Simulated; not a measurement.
System: H$_{3}$SiO, charge 0, doublet.
wB97X-D3(BJ)/def2-SVP geometry:
```xyz
5

O      0.1038    -0.9273     0.4147
Si    -0.0334     0.5179    -0.1327
H      1.0709     1.2411    -0.8137
H     -1.3293     1.2387    -0.2179
H     -0.1041    -2.3120    -0.4284
```
Charge 0, spin multiplicity 2.

Hartree-Fock and MP2 correlation energies in hartree. UHF or UKS for unpaired electrons; spin-orbit terms are left out. Cores are frozen in correlated methods. No relativity. The UHF reference of H3OSi (saddle point, doublet) is spin-contaminated (<S^2> up to 0.12 over the pure value in these sets).

| basis | X | E(HF) | E(corr, MP2) |
|---|---|---|---|
| cc-pV(T+d)Z | 3 | -365.46557 | -0.36412 |
| cc-pV(Q+d)Z | 4 | -365.47620 | -0.39295 |
| cc-pV(5+d)Z | 5 | -365.47881 | withheld |

Q: Fit E(corr) = E∞ + A/X³ to X = 3 and 4, predict X = 5, and compare with the run.

A: A = (-0.36412 - (-0.39295))/(1/27 - 1/64) = 1.3464; E∞ = -0.39295 - A/64 = -0.41399; at X = 5, E∞ + A/125 = -0.40322. The run gave -0.40508, 1.86 mEh below the prediction. The same form on X = 4 and 5 gives E∞ = -0.41781, 3.82 mEh below the first estimate.
